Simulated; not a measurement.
Species: Lr XLII. Configuration: [Kr] 4d10 4f14 5s2. Method: Dirac Kohn-Sham, PBEsol, spin-unpolarised, spherical densities, point nucleus; computed with a radial shooting solver on a logarithmic mesh with Libxc functionals.

Unscreened Slater integrals over Kohn-Sham orbitals (eV). Large and small components are both included. Empty in this configuration: 5p1/2.

integral          value
F0(5s1/2,5s1/2)  49.599
F0(5s1/2,4f7/2)  59.130
G3(5s1/2,4f7/2)  6.9346
F0(5s1/2,4f5/2)  59.344
G3(5s1/2,4f5/2)  6.7630
F0(5s1/2,4d5/2)  58.445
G2(5s1/2,4d5/2)  7.6920
F0(5s1/2,5p1/2)  49.317
G1(5s1/2,5p1/2)  33.755
F0(4f7/2,4f7/2)  87.838
F2(4f7/2,4f7/2)  46.442
F4(4f7/2,4f7/2)  30.281
F6(4f7/2,4f7/2)  22.145
F0(4f7/2,4f5/2)  88.568
F2(4f7/2,4f5/2)  46.716
F4(4f7/2,4f5/2)  30.434
G2(4f7/2,4f5/2)  46.082
G4(4f7/2,4f5/2)  30.039
G6(4f7/2,4f5/2)  21.966
F0(4f7/2,4d5/2)  84.023
F2(4f7/2,4d5/2)  41.765
F4(4f7/2,4d5/2)  27.072
G1(4f7/2,4d5/2)  43.356
G3(4f7/2,4d5/2)  29.661
G5(4f7/2,4d5/2)  21.711
F0(4f7/2,5p1/2)  58.680
G4(4f7/2,5p1/2)  6.4800
F0(4f5/2,4f5/2)  89.324
F2(4f5/2,4f5/2)  47.024
F4(4f5/2,4f5/2)  30.613
F0(4f5/2,4d5/2)  84.644
F2(4f5/2,4d5/2)  41.765
F4(4f5/2,4d5/2)  26.973
G1(4f5/2,4d5/2)  42.738
G3(4f5/2,4d5/2)  29.260
G5(4f5/2,4d5/2)  21.422
F0(4f5/2,5p1/2)  58.896
G2(4f5/2,5p1/2)  6.8538
F0(4d5/2,4d5/2)  81.995
F2(4d5/2,4d5/2)  41.714
F4(4d5/2,4d5/2)  28.276
F0(4d5/2,5p1/2)  58.016
G3(4d5/2,5p1/2)  7.1475
F0(5p1/2,5p1/2)  49.051

Timing: the run behind this took 0.12 s on one thread (processor not recorded).
